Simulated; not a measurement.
Ts14+, configuration [Hg] 5f14 6p5 6d4 (not the ground configuration).

All-electron calculation, scalar-relativistic Kohn-Sham, PBEsol, spin-polarised, spherical densities, finite nucleus; open shells are filled with parallel spins first (spin-orbit coupling, left out, can overturn this in heavy ions); Fermi nuclear charge, rms radius 6.13 fm (estimated from 0.836 A^(1/3) + 0.57 fm). Program: a radial shooting solver on a logarithmic mesh with Libxc functionals.

Energy parts (eV):
total: -1437287.48
kinetic: 1986559.71
electron-nucleus: -3881510.67
Hartree: 477339.16
exchange-correlation: -19675.68

Orbitals (lengths in bohr, moments of r in powers of bohr; r(90%) holds 90 % of the orbital's charge):
orbital	occ.	eigenvalue (eV)	<r^4>	<r^2>	r(90%)
1s up	1	-217447.4	4.636e-08	0.0001193	0.0173
1s down	1	-217447.3	4.636e-08	0.0001193	0.0173
2s up	1	-45497.98	5.451e-06	0.001724	0.0601
2s down	1	-45497.57	5.451e-06	0.001724	0.0601
2p up	3	-33056.63	7.367e-06	0.001900	0.0647
2p down	3	-33056.19	7.367e-06	0.001900	0.0647
3s up	1	-12510.17	0.0001968	0.01135	0.147
3s down	1	-12509.91	0.0001968	0.01135	0.147
3p up	3	-9212.619	0.0003175	0.01423	0.166
3p down	3	-9212.365	0.0003175	0.01423	0.166
3d up	5	-7397.960	0.0002611	0.01228	0.159
3d down	5	-7397.609	0.0002611	0.01228	0.159
4s up	1	-3831.688	0.003646	0.05059	0.303
4s down	1	-3831.263	0.003646	0.05059	0.303
4p up	3	-2766.783	0.006331	0.06628	0.348
4p down	3	-2766.392	0.006329	0.06627	0.348
4d up	5	-2078.013	0.007733	0.07169	0.367
4d down	5	-2077.568	0.007731	0.07168	0.367
4f up	7	-1463.144	0.006816	0.06401	0.357
4f down	7	-1462.718	0.006813	0.06399	0.357
5s up	1	-1217.318	0.05058	0.1914	0.581
5s down	1	-1216.452	0.05058	0.1914	0.581
5p up	3	-857.3533	0.09666	0.2631	0.684
5p down	3	-856.5587	0.09648	0.2630	0.684
5d up	5	-600.9827	0.1587	0.3318	0.777
5d down	5	-600.0918	0.1575	0.3309	0.775
5f up	7	-369.2427	0.2958	0.4359	0.913
5f down	7	-367.8562	0.2882	0.4313	0.907
6s up	1	-431.6918	0.7103	0.7228	1.12
6s down	1	-428.5592	0.6949	0.7148	1.12
6p up	3	-322.3579	1.491	1.048	1.35
6p down	2	-317.3629	1.470	1.038	1.35
6d up	4	-239.0226	2.966	1.471	1.61
6d down	0	-233.2825	2.997	1.474	1.62

The highest occupied level is 6d up at -239.02 eV. The electron density at the nucleus is 6.507e+07 e/bohr^3 (large components only).

The calculation behind this took 0.45 s on one thread (processor not recorded).
